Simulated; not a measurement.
A set of 12 reactions (hydrogenolysis), with CCSD(T)/CBS values in kJ/mol:

```tsv
reaction	ΔE
`NC[SiH2]P` + H₂ → `[SiH3]P` + CH₃NH₂	-30.5
`CN[SiH2]OC` + H₂ → `CN[SiH3]` + CH₃OH	93.8
`C[Se]B(C)F` + H₂ → `C[SeH]` + `CBF`	53.4
`CN(C)[SiH]` + H₂ → `[SiH2]` + `CNC`	119.7
`[NH2][Ga]([Cl])[Cl]` + H₂ → `[Cl][GaH][Cl]` + NH₃	23.0
`N#COCO` + H₂ → `COC#N` + H₂O	-82.6
`F[Si](F)(Cl)O[SiH3]` + H₂ → `F[SiH](Cl)O[SiH3]` + H–F	125.6
`CC[O][InH][CH3]` + H₂ → `[CH3][InH2]` + `CCO`	33.5
`F[Si](F)(Cl)O[SiH3]` + H₂ → `F[SiH](F)O[SiH3]` + HCl	74.3
`[SiH3][AlH][S][SiH3]` + H₂ → `[AlH2][S][SiH3]` + SiH₄	-9.8
`[NH2][AlH][AlH2]` + H₂ → `[NH2][AlH2]` + `[AlH3]`	-14.6
`COBCN` + H₂ → `BOC` + CH₃NH₂	-20.2
```

Calculated with an electronic-structure code (gas phase, PBE0-D4/def2-TZVP geometries, no zero-point term in ΔE). CBS: MP2 limit from def2 TZ/QZ plus the TZ coupled-cluster correction, frozen cores. This one scheme is used for every species. DFT in def2-TZVPP. B3LYP here is the variant with VWN-RPA as its local correlation; programs differ in this. Elements past krypton have def2 core potentials. For Ga, In, Se outer-core shells are correlated without core-valence functions, which leaves a few kJ/mol of doubt a bond. Scalar relativity is left out up to krypton. One conformer a species, not always the lowest.

Give the mean, mean absolute and largest difference (level minus CCSD(T)/CBS, kJ/mol) for: r2SCAN-D4, PBE0-D4, B3LYP-D4, ωB97X-V, ωB97M-V, PBE, B3LYP, MP2/def2-TZVPP, SCS-MP2/def2-TZVPP, CCSD(T)/def2-TZVPP, HF/def2-QZVPP, MP2/def2-QZVPP, SCS-MP2/def2-QZVPP, MP2/CBS(def2). (Best estimate.)

Computed: 
```
             level   mean  mean absolute  largest
         r2SCAN-D4    4.3            5.6     13.8
           PBE0-D4   -1.4            5.7    -17.3
          B3LYP-D4   -1.3            3.4      8.3
           ωB97X-V   -3.2            5.0    -12.8
           ωB97M-V   -3.1            5.5    -14.4
               PBE   -2.7            7.7    -13.6
             B3LYP  -10.5           11.3    -18.9
    MP2/def2-TZVPP    2.9            4.6     11.4
SCS-MP2/def2-TZVPP   -2.9            4.2    -11.6
CCSD(T)/def2-TZVPP   -2.0            2.8     -7.8
     HF/def2-QZVPP  -23.3           24.5    -41.1
    MP2/def2-QZVPP    4.1            5.5     13.5
SCS-MP2/def2-QZVPP   -1.8            3.4    -10.3
     MP2/CBS(def2)    4.9            6.2     14.4
```

The largest T1 diagnostic in the set is 0.015, for `CN(C)[SiH]` (customary mark 0.02).

CCSD(T)/CBS is a level of theory with its own doubt, and the functionals carry their triple-zeta basis error, so these figures describe this set and don't rank the functionals.

Wall times of runs on species here (2 to 14 atoms): PBE0-D4/def2-TZVPP single point (35 runs), 0.05 to 6 s each on 2 to 4 threads, plus one NVIDIA H100 GPU for 2 of the runs; wB97X-V/def2-TZVPP single point (35 runs), 0.15 to 15 s each on 2 to 4 threads, plus one NVIDIA H100 GPU for 2 of the runs; MP2/def2-QZVPP single point (23 runs), 3.7 to 51 s each on 2 to 4 threads, plus one NVIDIA H100 GPU for 2 of the runs; PBE0-D4/def2-TZVP vibrational analysis (32 runs), 0.15 s to 5.4 min each on 2 to 4 threads, plus one NVIDIA H100 GPU for one of the runs. They ran on various AMD EPYC, Arm Neoverse and Intel Xeon processors (where recorded). Some hosts and some GPUs were shared, so the times are rough. The program was a development build.
